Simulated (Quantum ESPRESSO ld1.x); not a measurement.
Results of a calculation; reference values are marked as such.
All-electron atom: Am in [Rn] 5f6 7s2 7p1 (not the ground configuration). Code: ld1.x of Quantum ESPRESSO 7.5. Model: scalar-relativistic Kohn-Sham, LDA (Slater exchange, Perdew-Wang correlation), spin-polarised, spherical densities, point nucleus; open shells are filled with parallel spins first.

Unscreened Slater integrals over Kohn-Sham orbitals (cm^-1). They are taken over the spin-up orbitals.

F0(7p,7p): 37552
F2(7p,7p): 20316
F0(7p,7s): 43214
G1(7p,7s): 22765
F0(7p,5f): 48719
F2(7p,5f): 7183.6
G2(7p,5f): 1747.6
G4(7p,5f): 1557.9
F0(7p,6p): 47855
F2(7p,6p): 9926.5
G0(7p,6p): 1590.3
G2(7p,6p): 2177.8
F0(7s,7s): 54370
F0(7s,5f): 68814
G3(7s,5f): 4135.5
F0(7s,6p): 66811
G1(7s,6p): 6574.5
F0(5f,5f): 159770
F2(5f,5f): 78806
F4(5f,5f): 51199
F6(5f,5f): 37489
F0(5f,6p): 130400
F2(5f,6p): 58685
G2(5f,6p): 39948
G4(5f,6p): 29292
F0(6p,6p): 116760
F2(6p,6p): 63734

Derived for the open shells (J is the average intra-shell exchange parameter used in DFT+U). 5f: F4/F2 = 0.650, F6/F2 = 0.476, J = (286 F2 + 195 F4 + 250 F6)/6435 = 6510 cm^-1. 7p: J = F2/5 = 4063 cm^-1.

Run time: the calculation behind this needed 2.7 s on one thread (processor not recorded).
